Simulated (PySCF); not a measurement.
The aim was a calculation of CH₃ClFIn, singlet, geometry from GFN2-xTB (such geometries of metal compounds can be far from the true shape) (all electrons, no relativity) with CASSCF(4,6)/STO-3G (PySCF).

PySCF was given this input:
```python
from pyscf import gto, scf, mcscf
import numpy

mol = gto.M(
    atom='''
In    0.08211421   -0.15390864    0.10881678
F    -1.47705476   -1.37406473    0.14032734
Cl   -0.44308634    1.75854798   -1.06176148
C     1.78625652   -1.06362287    1.21889936
H     2.10048422   -0.36860985    1.99026361
H     2.58818591   -1.25283687    0.51303864
H     1.39615546   -1.98402538    1.63827814
''',
    basis='sto-3g',
    verbose=4,
)

mf = scf.RHF(mol)
mf.kernel()
mc = mcscf.CASSCF(mf, 4, 6)
mc.fix_spin_(ss=0.0)
mc.kernel()
occ = numpy.linalg.eigvalsh(mc.fcisolver.make_rdm1(mc.ci, mc.ncas, mc.nelecas))[::-1]
ss = mc.fcisolver.spin_square(mc.ci, mc.ncas, mc.nelecas)[0]
print('natural occupations', occ.round(4), ' <S^2>', round(ss, 4))
```

It wrote (shortened):

```
               |grad[o]|=0.000216  |grad[c]|=0.000814  |ddm|=0.000372  |maxRot[o]|=0.0517
macro iter  32 ( 21 JK    4 micro), CASSCF E = -6274.76391638327  dE = -7.05646926e-07  S^2 = 0.0000000
               |grad[o]|=0.00135  |grad[c]|=0.000548  |ddm|=0.000209  |maxRot[o]|=0.0371
macro iter  33 (  7 JK    2 micro), CASSCF E = -6274.76391876490  dE = -2.38162283e-06  S^2 = 0.0000000
               |grad[o]|=0.000584  |grad[c]|=0.000634  |ddm|=0.000724  |maxRot[o]|=0.0354
macro iter  34 (  7 JK    2 micro), CASSCF E = -6274.76391925756  dE = -4.92661457e-07  S^2 = 0.0000000
               |grad[o]|=0.00036  |grad[c]|=0.00021  |ddm|=0.000156  |maxRot[o]|=0.0216
macro iter  35 ( 10 JK    2 micro), CASSCF E = -6274.76391671018  dE =  2.54737915e-06  S^2 = 0.0000000
               |grad[o]|=0.000205  |grad[c]|=0.00192  |ddm|=6.52e-05  |maxRot[o]|=0.0257
macro iter  36 ( 21 JK    4 micro), CASSCF E = -6274.76391706284  dE = -3.52656571e-07  S^2 = 0.0000000
               |grad[o]|=0.000659  |grad[c]|=0.000869  |ddm|=0.000112  |maxRot[o]|=0.00987
macro iter  37 (  7 JK    2 micro), CASSCF E = -6274.76391933830  dE = -2.27546570e-06  S^2 = 0.0000000
               |grad[o]|=0.000144  |grad[c]|=0.00277  |ddm|=0.000406  |maxRot[o]|=0.0355
macro iter  38 (  6 JK    1 micro), CASSCF E = -6274.76391978663  dE = -4.48327228e-07  S^2 = 0.0000000
               |grad[o]|=0.000148  |grad[c]|=0.000968  |ddm|=0.00016  |maxRot[o]|=0.0219
macro iter  39 ( 13 JK    3 micro), CASSCF E = -6274.76391723355  dE =  2.55308078e-06  S^2 = 0.0000000
               |grad[o]|=0.000181  |grad[c]|=0.00566  |ddm|=0.00209  |maxRot[o]|=0.066
macro iter  40 ( 17 JK    4 micro), CASSCF E = -6274.76391788212  dE = -6.48568857e-07  S^2 = 0.0000000
               |grad[o]|=0.000273  |grad[c]|=0.000106  |ddm|=9.23e-05  |maxRot[o]|=0.0109
macro iter  41 (  4 JK    1 micro), CASSCF E = -6274.76391826997  dE = -3.87854016e-07  S^2 = 0.0000000
               |grad[o]|=0.000146  |grad[c]|=9.5e-05  |ddm|=7.86e-05  |maxRot[o]|=0.0101
macro iter  42 (  7 JK    2 micro), CASSCF E = -6274.76391920250  dE = -9.32532203e-07  S^2 = 0.0000000
               |grad[o]|=0.00041  |grad[c]|=0.000979  |ddm|=5.81e-05  |maxRot[o]|=0.0258
macro iter  43 ( 12 JK    3 micro), CASSCF E = -6274.76391613012  dE =  3.07238315e-06  S^2 = 0.0000000
               |grad[o]|=0.000191  |grad[c]|=0.00244  |ddm|=0.000145  |maxRot[o]|=0.0422
macro iter  44 ( 21 JK    4 micro), CASSCF E = -6274.76391647912  dE = -3.49000402e-07  S^2 = 0.0000000
               |grad[o]|=0.000776  |grad[c]|=0.00201  |ddm|=0.000157  |maxRot[o]|=0.0807
macro iter  45 (  7 JK    2 micro), CASSCF E = -6274.76391849589  dE = -2.01677267e-06  S^2 = 0.0000000
               |grad[o]|=0.000493  |grad[c]|=0.00148  |ddm|=0.000679  |maxRot[o]|=0.0278
macro iter  46 ( 17 JK    4 micro), CASSCF E = -6274.76391163079  dE =  6.86509975e-06  S^2 = 0.0000000
               |grad[o]|=0.000404  |grad[c]|=0.00158  |ddm|=0.00126  |maxRot[o]|=0.0833
macro iter  47 ( 21 JK    4 micro), CASSCF E = -6274.76391249974  dE = -8.68949428e-07  S^2 = 0.0000000
               |grad[o]|=0.000749  |grad[c]|=0.00014  |ddm|=0.000162  |maxRot[o]|=0.0134
macro iter  48 (  7 JK    2 micro), CASSCF E = -6274.76391622830  dE = -3.72855720e-06  S^2 = 0.0000000
               |grad[o]|=0.000454  |grad[c]|=0.000171  |ddm|=0.000376  |maxRot[o]|=0.0279
macro iter  49 (  6 JK    2 micro), CASSCF E = -6274.76391862237  dE = -2.39406563e-06  S^2 = 0.0000000
               |grad[o]|=0.00033  |grad[c]|=0.000364  |ddm|=0.000486  |maxRot[o]|=0.0339
macro iter  50 (  6 JK    1 micro), CASSCF E = -6274.76391941708  dE = -7.94714651e-07  S^2 = 0.0000000
               |grad[o]|=0.00014  |grad[c]|=0.000534  |ddm|=0.00031  |maxRot[o]|=0.029
1-step CASSCF not converged,  50 macro (584 JK 137 micro) steps
CASSCF canonicalization
Density matrix diagonal elements [1.99641997 1.97733456 1.97774742 0.04849805]
CASSCF energy = -6274.76391941708
CASCI E = -6274.76391941708  E(CI) = -12.6518569265490  S^2 = 0.0000000
natural occupations [1.9997 1.9995 1.958  0.0427]  <S^2> 0.0
```

Problem. Find the mistake and give the fix.

Solution. The numbers of orbitals and electrons are swapped; PySCF takes orbitals first. The run doesn't converge: `1-step CASSCF not converged,  50 macro (584 JK 137 micro) steps`. Mend: CASSCF(mf, 6, 4).
```diff
 mf.kernel()
-mc = mcscf.CASSCF(mf, 4, 6)
+mc = mcscf.CASSCF(mf, 6, 4)
 mc.fix_spin_(ss=0.0)
```
The mended run converges to -6274.78016 Eh.
